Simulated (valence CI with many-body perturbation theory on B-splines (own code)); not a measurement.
# Energy levels of Bk⁷⁶⁺

Method: configuration interaction combined with many-body perturbation theory (CI+MBPT): three valence electrons over a frozen Dirac-Fock core [Ar], a basis of 9 s, 9 p, 10 d, 8 f, 5 g, 3 h, 1 i functions for each j, with the one-electron correlation potential Σ1, the two-electron term Σ2, the three-electron term Σ3, Breit, model QED; selected CI, second order for the rest (own B-spline code, finite nucleus).

No measured spectrum was set against this ion. As an estimate, large intervals hold to a few tenths of a per cent, small ones and those within an open d or f shell to about a per cent. Only levels of the ground parity were solved; by the run's estimate the other parity begins above the list, which can be wrong where configurations are misplaced.

Levels 1 to 7 of 7, with energies above the lowest level, (3d3/2^3) J=3/2. "Leading %" is the weight of the configuration and term that name the level; weights of strongly mixed levels are sums over their largest components and can fall short. In the jj column 3d3/2^4 stands for four electrons in 3d with j = 3/2. Lifetimes count E1, E2, E3, M1 and M2 decay at the calculated energies, and are blank where another channel may lead or the interval is too uncertain; long ones can be off by a factor of two.

```csv
No.,Configuration,Term,J,E (eV),Leading %,Second component,Lifetime,g,Leading jj
1,3d3,2D,3/2,0.00,44,38 % 3d3 4F,,0.751,3d3/2^3 (100 %)
2,3d3,4F,5/2,251.04,77,20 % 3d3 2D,5.80 ns,1.049,3d3/2^2 3d5/2 (100 %)
3,3d3,4P,3/2,259.42,38,35 % 3d3 4F,7.45 ns,1.134,3d3/2^2 3d5/2 (100 %)
4,3d3,2H,9/2,262.65,50,40 % 3d3 2G,,1.007,3d3/2^2 3d5/2 (100 %)
5,3d3,2G,7/2,264.76,51,25 % 3d3 2F,12.3 μs,1.014,3d3/2^2 3d5/2 (100 %)
6,3d3,4P,1/2,266.99,55,45 % 3d3 2P,20.4 ns,1.747,3d3/2^2 3d5/2 (100 %)
7,3d3,2D,5/2,302.82,54,25 % 3d3 2F,105 ns,1.180,3d3/2^2 3d5/2 (100 %)
```

The ionisation energy to 3d2 3F_2 of the next ion comes out as 10073 eV (NIST: 10070 ± 110 eV (theoretical)). All 7 levels together are meant to be complete up to 314.93 eV.

Time and hardware: the run behind this needed 29 s of wall time on one thread of Arm Neoverse V1. The host was shared with other jobs, which can slow a run.
